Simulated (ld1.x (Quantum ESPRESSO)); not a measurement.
**Pseudopotential generation for carbon: TM, PBE, fully relativistic.**

```
Element                 : carbon
Generator               : ld1.x (Quantum ESPRESSO) 7.5
Type                    : norm-conserving Troullier–Martins (Kleinman–Bylander form)
Functional              : PBE
Relativity              : fully relativistic
Frozen core             : [He]
Valence charge          : 4
Reference configuration : 2s1.75 2p2.25
Partial waves           : 2p (bound): rc 1.40 bohr; 3d channel at 0.25 Ry: rc 1.05 bohr; 2s (bound): rc 1.20 bohr
Local potential         : the s channel
Core correction         : none
```

Open shells are filled in proportion to 2j + 1 (rel_dist='average').

What the tests gave:

* Cutoffs needed: 50 Ry and 90 Ry (the cutoffs (Ry, on a coarse ladder) from which the occupation-weighted sum of valence levels, in a spherical-Bessel basis at the reference potential, stays within 10 and 1 mRy of its value at 400 Ry)
* Ghost test: no extra level below or beside the all-electron valence levels (p1/2, p3/2, d3/2, d5/2, s, f tested) (spherical-Bessel basis up to 400 Ry, 20 bohr box)
* Largest excitation error: +357 meV (all-electron minus pseudo) for 2s1 2p0, out of 7 test configurations

Generation and tests took about 0.75 s on one core of a shared server CPU.
